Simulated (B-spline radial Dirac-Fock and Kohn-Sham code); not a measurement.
**Diagram lines of Ra²⁶⁺**

System: Ra²⁶⁺, configuration [Kr] 4d10 4f14 5s2.

Method: Dirac-Fock energy differences between relaxed states, corrected for Breit and QED terms. Computed with a radial B-spline solver. A line energy is the difference of two single-hole energies; the list is a selection of electric-dipole transitions between resolved j subshells. Correlation and solid-state effects are left out.

```tsv
line	energy (keV)	wavelength (Å)
K-N3	103.088	0.12027
K-N2	102.906	0.12048
K-M3	100.154	0.12379
K-M2	99.454	0.12467
K-L3	88.479	0.14013
K-L2	85.437	0.14512
L1-N3	18.404	0.67370
L2-O1	18.359	0.67532
L1-N2	18.221	0.68046
L2-N4	17.894	0.69287
L2-N1	17.316	0.71600
L1-M3	15.469	0.80148
L3-O1	15.317	0.80943
L2-M4	15.254	0.81278
L3-N5	14.887	0.83285
L3-N4	14.852	0.83478
L1-M2	14.769	0.83951
L3-N1	14.274	0.86858
L2-M1	13.678	0.90646
L3-M5	12.356	1.0034
```
